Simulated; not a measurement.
One change: `CC(N)[SiH2]N` becomes `CC(N)F`.

PBE0-D4/def2-TZVP geometries, multiplicity 1. Each molecule was computed in one conformer, which needn't be the lowest.

```tsv
property	`CC(N)[SiH2]N`
LUMO energy (B3LYP/def2-TZVPP) / eV	0.33
HOMO energy (B3LYP/def2-TZVPP) / eV	-6.38
size of the dipole moment (ωB97M-V/def2-TZVPP) / D	1.25
HOMO energy (PBE0/def2-TZVPP) / eV	-6.58
HOMO energy (PBE/def2-TZVPP) / eV	-5.19
LUMO energy (ωB97M-V/def2-TZVPP) / eV	2.12
```

**Question.** What does the change do to each property? (Estimate.)

**Answer.** The calculation gave: 
| property | `CC(N)F` | shift |
| --- | --- | --- |
| LUMO energy (B3LYP/def2-TZVPP) / eV | 0.82 | 0.49 |
| HOMO energy (B3LYP/def2-TZVPP) / eV | -7.58 | -1.20 |
| size of the dipole moment (ωB97M-V/def2-TZVPP) / D | 1.05 | -0.20 |
| HOMO energy (PBE0/def2-TZVPP) / eV | -7.83 | -1.25 |
| HOMO energy (PBE/def2-TZVPP) / eV | -6.25 | -1.06 |
| LUMO energy (ωB97M-V/def2-TZVPP) / eV | 2.57 | 0.45 |

With PBE0 the HOMO falls by 1.25 eV and the LUMO rises by 0.58 eV, so the gap widens by about 1.83 eV. PBE moves the HOMO by -1.06 eV and ωB97M-V by -1.35 eV. Dipoles are sizes alone; their direction can turn.

B3LYP here is the variant with VWN-RPA as its local correlation; programs differ in this.

Positive LUMOs are unbound, so they and the gaps depend on the basis.

Wall-clock times of runs on species here (10 to 15 atoms): PBE0-D4/def2-TZVPP single point (2 runs), 3.1 to 3.2 s each on 2 to 4 threads; B97M-V/def2-TZVPP single point, 11 s on 2 threads; PBE0-D4/def2-TZVP relaxation (2 runs), 20 to 36 s each on 2 to 4 threads; PBE0-D4/def2-TZVP vibrational analysis, 1.9 min on 2 threads. The processor was Arm Neoverse V2. The hosts were shared, and the program was a development build.
